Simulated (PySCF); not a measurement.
PySCF input for H₉N₃Si₃, SMILES N1[SiH2]N[SiH2]N[SiH2]1, r2SCAN/def2-TZVP. Geometry optimised at B3LYP-D3(BJ)/def2-SVP.

```python
import numpy as np
from pyscf import gto, scf, dft, lo
from pyscf.data import radii
from pyscf.prop.polarizability import rks as pol

mol = gto.M(
    atom='''
    Si    0.26479586    1.68221576   -0.00000001
    N    -0.27027398    0.83315358   -1.43448211
    Si   -0.09666123   -0.89118978   -1.58307657
    N     0.42103587   -1.42349260    0.00000001
    Si   -0.09666123   -0.89118976    1.58307658
    N    -0.27027397    0.83315360    1.43448209
    H    -0.34590329    3.04192640   -0.00000002
    H     1.74926530    1.79507653   -0.00000001
    H    -0.91832766    1.31388848   -2.05241802
    H    -1.39849192   -1.45796267   -2.05425518
    H     0.95780192   -1.35701744   -2.53424951
    H     1.15063028   -2.13222880    0.00000001
    H     0.95780192   -1.35701740    2.53424952
    H    -1.39849192   -1.45796263    2.05425520
    H    -0.91832766    1.31388852    2.05241801
    ''',
    basis='def2-TZVP',
    charge=0,
    spin=0,
    symmetry=True,
    max_memory=1600,
    verbose=4,
)
mf = dft.RKS(mol, xc='r2scan').density_fit(auxbasis='def2-universal-jkfit')
mf.grids.level = 4
mf.conv_tol = 1e-10
mf.max_cycle = 100
mf.kernel()
mf.analyze()

# [left out here: the lines that compute and print the populations, bond orders and multipoles]
```

It prints:

```
PySCF version 2.14.0

[INPUT] verbose = 4
[INPUT] num. atoms = 15
[INPUT] num. electrons = 72
[INPUT] charge = 0
[INPUT] spin (= nelec alpha-beta = 2S) = 0
[INPUT] symmetry True subgroup None
[INPUT] Mole.unit = angstrom
[INPUT] Symbol           X                Y                Z      unit          X                Y                Z       unit  Magmom
[INPUT]  1 Si     0.264795860000   1.682215760000  -0.000000010000 AA    0.500391654319   3.178927068827  -0.000000018897 Bohr   0.0
[INPUT]  2 N     -0.270273980000   0.833153580000  -1.434482110000 AA   -0.510743800796   1.574432085901  -2.710778318488 Bohr   0.0
[INPUT]  3 Si    -0.096661230000  -0.891189780000  -1.583076570000 AA   -0.182663251564  -1.684104609211  -2.991581151516 Bohr   0.0
[INPUT]  4 N      0.421035870000  -1.423492600000   0.000000010000 AA    0.795642482918  -2.690011154345   0.000000018897 Bohr   0.0
[INPUT]  5 Si    -0.096661230000  -0.891189760000   1.583076580000 AA   -0.182663251564  -1.684104571417   2.991581170413 Bohr   0.0
[INPUT]  6 N     -0.270273970000   0.833153600000   1.434482090000 AA   -0.510743781899   1.574432123695   2.710778280694 Bohr   0.0
[INPUT]  7 H     -0.345903290000   3.041926400000  -0.000000020000 AA   -0.653662483686   5.748407787084  -0.000000037795 Bohr   0.0
[INPUT]  8 H      1.749265300000   1.795076530000  -0.000000010000 AA    3.305632336205   3.392203014335  -0.000000018897 Bohr   0.0
[INPUT]  9 H     -0.918327660000   1.313888480000  -2.052418020000 AA   -1.735387770013   2.482889385421  -3.878507950922 Bohr   0.0
[INPUT] 10 H     -1.398491920000  -1.457962670000  -2.054255180000 AA   -2.642766716217  -2.755150146140  -3.881979680169 Bohr   0.0
[INPUT] 11 H      0.957801920000  -1.357017440000  -2.534249510000 AA    1.809983310383  -2.564391307858  -4.789037505213 Bohr   0.0
[INPUT] 12 H      1.150630280000  -2.132228800000   0.000000010000 AA    2.174376099832  -4.029328466910   0.000000018897 Bohr   0.0
[INPUT] 13 H      0.957801920000  -1.357017400000   2.534249520000 AA    1.809983310383  -2.564391232269   4.789037524110 Bohr   0.0
[INPUT] 14 H     -1.398491920000  -1.457962630000   2.054255200000 AA   -2.642766716217  -2.755150070551   3.881979717964 Bohr   0.0
[INPUT] 15 H     -0.918327660000   1.313888520000   2.052418010000 AA   -1.735387770013   2.482889461010   3.878507932025 Bohr   0.0

nuclear repulsion = 473.261319526731
point group symmetry = Cs
symmetry origin: [ 2.62461947e-10  3.41200536e-09 -1.83723374e-09]
symmetry axis x: [ 1.00000000e+00  2.63585749e-10 -9.61124473e-10]
symmetry axis y: [-2.63585761e-10  1.00000000e+00 -1.22007417e-08]
symmetry axis z: [9.61124470e-10 1.22007417e-08 1.00000000e+00]
num. orbitals of irrep A' = 147
num. orbitals of irrep A" = 111
number of shells = 108
number of NR pGTOs = 399
number of NR cGTOs = 258
basis = def2-TZVP
ecp = {}


[settings echo left out]
init E= -1038.48199200124
HOMO (A') = -0.309593115601705  LUMO (A') = -0.0480868523177961  gap/eV = 7.11595
cycle= 1 E= -1038.11247895845  delta_E= 0.37  |g|= 0.829  |ddm|= 2.99
HOMO (A") = -0.110912804188345  LUMO (A') = 0.0268723768884667  gap/eV = 3.74933
cycle= 2 E= -1037.79126644483  delta_E= 0.321  |g|= 1.43  |ddm|= 1.63
HOMO (A") = -0.234560099538754  LUMO (A') = -0.00531532594070169  gap/eV = 6.23807
cycle= 3 E= -1038.24741817296  delta_E= -0.456  |g|= 0.105  |ddm|= 1.24
HOMO (A") = -0.224248247432037  LUMO (A') = -0.00159719786201506  gap/eV = 6.05864
cycle= 4 E= -1038.25032340898  delta_E= -0.00291  |g|= 0.0301  |ddm|= 0.131
HOMO (A") = -0.225736318807591  LUMO (A') = -0.00337538769271846  gap/eV = 6.05075
cycle= 5 E= -1038.25050331237  delta_E= -0.00018  |g|= 0.0127  |ddm|= 0.0308
HOMO (A") = -0.226608702636867  LUMO (A') = -0.00306315659796367  gap/eV = 6.08298
cycle= 6 E= -1038.25053617214  delta_E= -3.29e-05  |g|= 0.00489  |ddm|= 0.0107
HOMO (A") = -0.226290997197459  LUMO (A') = -0.00304963639465764  gap/eV = 6.07471
cycle= 7 E= -1038.25054139644  delta_E= -5.22e-06  |g|= 0.000852  |ddm|= 0.00377
HOMO (A") = -0.226335050733802  LUMO (A') = -0.0030420544249013  gap/eV = 6.07611
cycle= 8 E= -1038.25054156825  delta_E= -1.72e-07  |g|= 0.000127  |ddm|= 0.000699
HOMO (A") = -0.226344202726743  LUMO (A') = -0.00304982427597443  gap/eV = 6.07615
cycle= 9 E= -1038.25054157202  delta_E= -3.77e-09  |g|= 2.75e-05  |ddm|= 0.000134
HOMO (A") = -0.226344664486206  LUMO (A') = -0.00305043591281276  gap/eV = 6.07615
cycle= 10 E= -1038.25054157224  delta_E= -2.16e-10  |g|= 7.08e-06  |ddm|= 3.25e-05
HOMO (A") = -0.226344702592286  LUMO (A') = -0.00305029171096518  gap/eV = 6.07615
cycle= 11 E= -1038.25054157225  delta_E= -1.32e-11  |g|= 9.27e-07  |ddm|= 7.63e-06
HOMO (A") = -0.22634454814105  LUMO (A') = -0.00305017867520726  gap/eV = 6.07615
Extra cycle  E= -1038.25054157225  delta_E= 2.5e-12  |g|= 9.38e-07  |ddm|= 2.08e-06
converged SCF energy = -1038.25054157225
**** SCF Summaries ****
Total Energy =                       -1038.250541572248039
[...]
pop of  2 Si 4f+2         0.00058
pop of  2 Si 4f+3         0.00021
pop of  3 N 1s            1.99993
pop of  3 N 2s            1.37198
pop of  3 N 3s            0.00106
pop of  3 N 4s            0.00201
pop of  3 N 5s            0.00015
pop of  3 N 2px           1.49777
pop of  3 N 2py           1.50927
pop of  3 N 2pz           1.40023
pop of  3 N 3px           0.01107
pop of  3 N 3py           0.01170
pop of  3 N 3pz           0.00082
pop of  3 N 4px           0.00068
pop of  3 N 4py           0.00053
pop of  3 N 4pz           0.00244
pop of  3 N 3dxy          0.00199
pop of  3 N 3dyz          0.00031
pop of  3 N 3dz^2         0.00133
pop of  3 N 3dxz          0.00049
pop of  3 N 3dx2-y2       0.00015
pop of  3 N 4dxy          0.00036
pop of  3 N 4dyz          0.00013
pop of  3 N 4dz^2         0.00038
pop of  3 N 4dxz          0.00020
pop of  3 N 4dx2-y2       0.00006
pop of  3 N 4f-3          0.00034
pop of  3 N 4f-2          0.00017
pop of  3 N 4f-1          0.00049
pop of  3 N 4f+0          0.00034
pop of  3 N 4f+1          0.00048
pop of  3 N 4f+2          0.00002
pop of  3 N 4f+3          0.00030
pop of  4 Si 1s           1.99998
pop of  4 Si 2s           1.99976
pop of  4 Si 3s           0.98011
pop of  4 Si 4s           0.00312
pop of  4 Si 5s           0.00020
pop of  4 Si 2px          1.99990
pop of  4 Si 2py          1.99990
pop of  4 Si 2pz          1.99990
pop of  4 Si 3px          0.84326
pop of  4 Si 3py          0.58251
pop of  4 Si 3pz          0.63619
pop of  4 Si 4px          0.00873
pop of  4 Si 4py          0.00784
pop of  4 Si 4pz          0.00772
pop of  4 Si 5px          0.00064
pop of  4 Si 5py          0.00126
pop of  4 Si 5pz          0.00097
pop of  4 Si 6px          0.00004
pop of  4 Si 6py          0.00012
pop of  4 Si 6pz          0.00010
pop of  4 Si 3dxy         0.01426
pop of  4 Si 3dyz         0.01242
pop of  4 Si 3dz^2        0.00662
pop of  4 Si 3dxz         0.01338
pop of  4 Si 3dx2-y2      0.01095
pop of  4 Si 4dxy         0.00152
pop of  4 Si 4dyz         0.00173
pop of  4 Si 4dz^2        0.00143
pop of  4 Si 4dxz         0.00268
pop of  4 Si 4dx2-y2      0.00149
pop of  4 Si 4f-3         0.00071
pop of  4 Si 4f-2         0.00072
pop of  4 Si 4f-1         0.00039
pop of  4 Si 4f+0         0.00034
pop of  4 Si 4f+1         0.00038
pop of  4 Si 4f+2         0.00058
pop of  4 Si 4f+3         0.00021
pop of  5 N 1s            1.99993
pop of  5 N 2s            1.37465
pop of  5 N 3s            0.00139
pop of  5 N 4s            0.00262
pop of  5 N 5s            0.00022
pop of  5 N 2px           1.56670
pop of  5 N 2py           1.39057
pop of  5 N 2pz           1.45863
pop of  5 N 3px           0.01364
pop of  5 N 3py           0.00251
pop of  5 N 3pz           0.00824
pop of  5 N 4px           0.00058
pop of  5 N 4py           0.00186
pop of  5 N 4pz           0.00145
pop of  5 N 3dxy          0.00040
pop of  5 N 3dyz          0.00076
pop of  5 N 3dz^2         0.00061
pop of  5 N 3dxz          0.00176
pop of  5 N 3dx2-y2       0.00145
pop of  5 N 4dxy          0.00015
pop of  5 N 4dyz          0.00034
pop of  5 N 4dz^2         0.00015
pop of  5 N 4dxz          0.00033
pop of  5 N 4dx2-y2       0.00025
pop of  5 N 4f-3          0.00038
pop of  5 N 4f-2          0.00042
pop of  5 N 4f-1          0.00035
pop of  5 N 4f+0          0.00018
pop of  5 N 4f+1          0.00030
pop of  5 N 4f+2          0.00031
pop of  5 N 4f+3          0.00020
pop of  6 H 1s            1.11216
pop of  6 H 2s            0.00310
pop of  6 H 3s            0.00067
pop of  6 H 2px           0.00067
pop of  6 H 2py           0.00327
pop of  6 H 2pz           0.00015
pop of  7 H 1s            1.12685
pop of  7 H 2s            0.00350
pop of  7 H 3s            0.00173
pop of  7 H 2px           0.00474
pop of  7 H 2py           0.00012
pop of  7 H 2pz           0.00033
pop of  8 H 1s            0.74159
pop of  8 H 2s            0.00461
pop of  8 H 3s            0.00358
pop of  8 H 2px           0.00127
pop of  8 H 2py           0.00045
pop of  8 H 2pz           0.00085
pop of  9 H 1s            1.13337
pop of  9 H 2s            0.00341
pop of  9 H 3s            0.00184
pop of  9 H 2px           0.00357
pop of  9 H 2py           0.00084
pop of  9 H 2pz           0.00046
pop of  10 H 1s           1.13030
pop of  10 H 2s           0.00340
pop of  10 H 3s           0.00171
pop of  10 H 2px          0.00234
pop of  10 H 2py          0.00046
pop of  10 H 2pz          0.00198
pop of  11 H 1s           0.73863
pop of  11 H 2s           0.00462
pop of  11 H 3s           0.00357
pop of  11 H 2px          0.00114
pop of  11 H 2py          0.00106
pop of  11 H 2pz          0.00029
pop of  12 H 1s           1.13030
pop of  12 H 2s           0.00340
pop of  12 H 3s           0.00171
pop of  12 H 2px          0.00234
pop of  12 H 2py          0.00046
pop of  12 H 2pz          0.00198
pop of  13 H 1s           1.13337
pop of  13 H 2s           0.00341
pop of  13 H 3s           0.00184
pop of  13 H 2px          0.00357
pop of  13 H 2py          0.00084
pop of  13 H 2pz          0.00046
pop of  14 H 1s           0.74159
pop of  14 H 2s           0.00461
pop of  14 H 3s           0.00358
pop of  14 H 2px          0.00127
pop of  14 H 2py          0.00045
pop of  14 H 2pz          0.00085
 [note: PySCF takes these on meta-Lowdin orbitals]
 ** Mulliken atomic charges  **
charge of    0Si =      0.84261
charge of    1N =     -0.83134
charge of    2Si =      0.85795
charge of    3N =     -0.81715
charge of    4Si =      0.85795
charge of    5N =     -0.83134
charge of    6H =     -0.12002
charge of    7H =     -0.13727
charge of    8H =      0.24765
charge of    9H =     -0.14350
charge of   10H =     -0.14019
charge of   11H =      0.25069
charge of   12H =     -0.14019
charge of   13H =     -0.14350
charge of   14H =      0.24765
Dipole moment(X, Y, Z, Debye): -0.70767,  0.21390,  0.00000
Mulliken charges [ 0.4433 -0.5555  0.4684 -0.5778  0.4684 -0.5555 -0.0562 -0.0534  0.2248
 -0.0651 -0.0653  0.2295 -0.0653 -0.0651  0.2248] spin [0. 0. 0. 0. 0. 0. 0. 0. 0. 0. 0. 0. 0. 0. 0.]
lowdin charges [ 0.1324 -0.2114  0.1254 -0.2001  0.1254 -0.2114 -0.0449 -0.0442  0.1758
 -0.0521 -0.0504  0.1821 -0.0504 -0.0521  0.1758] spin [0. 0. 0. 0. 0. 0. 0. 0. 0. 0. 0. 0. 0. 0. 0.]
meta_lowdin charges [ 0.8426 -0.8313  0.858  -0.8172  0.858  -0.8313 -0.12   -0.1373  0.2477
 -0.1435 -0.1402  0.2507 -0.1402 -0.1435  0.2477] spin [0. 0. 0. 0. 0. 0. 0. 0. 0. 0. 0. 0. 0. 0. 0.]
IAO charges [ 1.0185 -0.9777  1.0368 -0.9629  1.0368 -0.9777 -0.1484 -0.1702  0.2796
 -0.1763 -0.1721  0.2826 -0.1721 -0.1763  0.2796] spin [0. 0. 0. 0. 0. 0. 0. 0. 0. 0. 0. 0. 0. 0. 0.]
bond order Si1-N2: Mayer 1.101, Wiberg (Lowdin) 1.373
bond order Si1-Si3: Mayer 0.065, Wiberg (Lowdin) 0.219
bond order N2-Si3: Mayer 1.122, Wiberg (Lowdin) 1.409
bond order Si3-N4: Mayer 1.104, Wiberg (Lowdin) 1.381
bond order Si1-Si5: Mayer 0.065, Wiberg (Lowdin) 0.219
bond order Si3-Si5: Mayer 0.058, Wiberg (Lowdin) 0.194
bond order N4-Si5: Mayer 1.104, Wiberg (Lowdin) 1.381
bond order Si1-N6: Mayer 1.101, Wiberg (Lowdin) 1.373
bond order Si5-N6: Mayer 1.122, Wiberg (Lowdin) 1.409
bond order Si1-H7: Mayer 0.943, Wiberg (Lowdin) 0.924
bond order Si1-H8: Mayer 0.945, Wiberg (Lowdin) 0.925
bond order N2-H9: Mayer 0.896, Wiberg (Lowdin) 0.893
bond order Si3-H10: Mayer 0.930, Wiberg (Lowdin) 0.929
bond order Si3-H11: Mayer 0.931, Wiberg (Lowdin) 0.927
bond order N4-H12: Mayer 0.896, Wiberg (Lowdin) 0.883
bond order Si5-H13: Mayer 0.931, Wiberg (Lowdin) 0.927
bond order Si5-H14: Mayer 0.930, Wiberg (Lowdin) 0.929
bond order N6-H15: Mayer 0.896, Wiberg (Lowdin) 0.893
dipole / D [-0.7077  0.2139  0.    ] traceless quadrupole (Buckingham) / D A [[-2.1389 -7.5041 -0.    ]
 [-7.5041  1.7758  0.    ]
 [-0.      0.      0.3631]]
ESP charges [ 0.328  -0.5579  0.3857 -0.4838  0.3857 -0.5579 -0.0676 -0.0499  0.3306
 -0.0847 -0.0903  0.3064 -0.0903 -0.0847  0.3306]
Isotropic polarizability 92.3625607047
Polarizability anisotropy 16.8636644217
```

The calculation finished and met its thresholds.

Cost: about 15 core-minutes (a rough figure).
